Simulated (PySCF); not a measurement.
# 2,3,4-trimethylpentane (CC(C)C(C)C(C)C, C₈H₁₈)

Cartesian coordinates in Å; atom numbers follow the order of the lines, from 1:
```xyz
26

C    -2.503    0.878    0.104
C    -1.335   -0.095    0.253
C    -1.695   -1.423   -0.407
C    -0.017    0.506   -0.284
C     0.341    1.803    0.442
C     1.156   -0.500   -0.295
C     1.542   -1.002    1.093
C     2.377    0.044   -1.032
H    -3.438    0.424    0.467
H    -2.352    1.810    0.667
H    -2.655    1.147   -0.955
H    -1.199   -0.282    1.335
H    -0.968   -2.218   -0.189
H    -1.753   -1.315   -1.504
H    -2.678   -1.775   -0.058
H    -0.203    0.760   -1.346
H    -0.403    2.590    0.258
H     1.311    2.199    0.112
H     0.396    1.651    1.533
H     0.814   -1.372   -0.877
H     1.911   -0.182    1.731
H     0.696   -1.474    1.615
H     2.347   -1.750    1.027
H     2.866    0.861   -0.479
H     3.131   -0.747   -1.171
H     2.108    0.428   -2.028
```

Level of theory: PySCF 2.14.0, quadratic response CAM-B3LYP/def2-SVPD first hyperpolarisability, Taylor convention, gas phase. Geometry: PBE0-D3(BJ)/def2-SVP.

Task: Give the tensor of the static β(0;0,0) in the axes of these coordinates.

Result: In au, Taylor convention; rows are the first index (the induced dipole):
|  | xx | yy | zz | xy | xz | yz |
| --- | --- | --- | --- | --- | --- | --- |
| x | +9.3 | -5.5 | -2.3 | +17.8 | +1.1 | -2.3 |
| y | +17.8 | -9.4 | -10.9 | -5.5 | -2.3 | -5.2 |
| z | +1.1 | -5.2 | +28.0 | -2.3 | -2.3 | -10.9 |

Norm of βᵢ = ⅓ Σⱼ (βᵢⱼⱼ + βⱼᵢⱼ + βⱼⱼᵢ): 24.0 au, hyper-Rayleigh value 16.8 au.

Cost: the PySCF run behind this (26 atoms in its input) needed 1.8 min of wall time on one thread of Arm Neoverse V2, with a peak memory of 1.4 GiB. The host was shared with other jobs.
